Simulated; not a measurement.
Values are calculated unless marked as measured or tabulated.
All-electron atom: At15+ in [Xe] 4f14 5d2.

Level of theory: Dirac Kohn-Sham, exchange-only PBE, spin-unpolarised, spherical densities, finite nucleus; open shells fill j = l - 1/2 first; Fermi nuclear charge, rms radius 5.5391 fm (a radial shooting solver on a logarithmic mesh with Libxc functionals).

Energy parts (hartree):
part                   energy
total             -22843.2613
kinetic            26949.3782
electron-nucleus  -57344.3435
Hartree             7951.7238
exchange            -400.0199

Orbitals (lengths in bohr, moments of r in powers of bohr; <r^-3> diverges for s and p1/2):
| orbital | occ. | eigenvalue (hartree) | <r^-3> | <r> |
|---|---|---|---|---|
| 1s1/2 | 2 | -3526.885 | - | 0.01529 |
| 2s1/2 | 2 | -647.8118 | - | 0.06359 |
| 2p1/2 | 2 | -623.7489 | - | 0.05196 |
| 2p3/2 | 4 | -528.1976 | 26580 | 0.06125 |
| 3s1/2 | 2 | -166.1380 | - | 0.1653 |
| 3p1/2 | 2 | -155.1684 | - | 0.1559 |
| 3p3/2 | 4 | -133.6113 | 6376 | 0.1727 |
| 3d3/2 | 4 | -115.6460 | 1125 | 0.1497 |
| 3d5/2 | 6 | -111.1085 | 902.9 | 0.1547 |
| 4s1/2 | 2 | -47.18129 | - | 0.3625 |
| 4p1/2 | 2 | -42.34909 | - | 0.3625 |
| 4p3/2 | 4 | -36.94015 | 1611 | 0.3971 |
| 4d3/2 | 4 | -29.07573 | 261.4 | 0.3981 |
| 4d5/2 | 6 | -28.06228 | 204.9 | 0.4089 |
| 4f5/2 | 6 | -17.79828 | 47.54 | 0.4089 |
| 4f7/2 | 8 | -17.55371 | 44.93 | 0.4144 |
| 5s1/2 | 2 | -16.83919 | - | 0.7591 |
| 5p1/2 | 2 | -15.01848 | - | 0.7906 |
| 5p3/2 | 4 | -13.73723 | 387.6 | 0.8550 |
| 5d3/2 | 2 | -10.94783 | 55.43 | 0.9397 |
| 5d5/2 | 0 | -10.73380 | 43.82 | 0.9588 |

The highest occupied level is 5d3/2 at -297.91 eV. The electron density at the nucleus is 3.504e+06 e/bohr^3.

The run behind this took 0.16 s of wall time on one thread (processor not recorded).
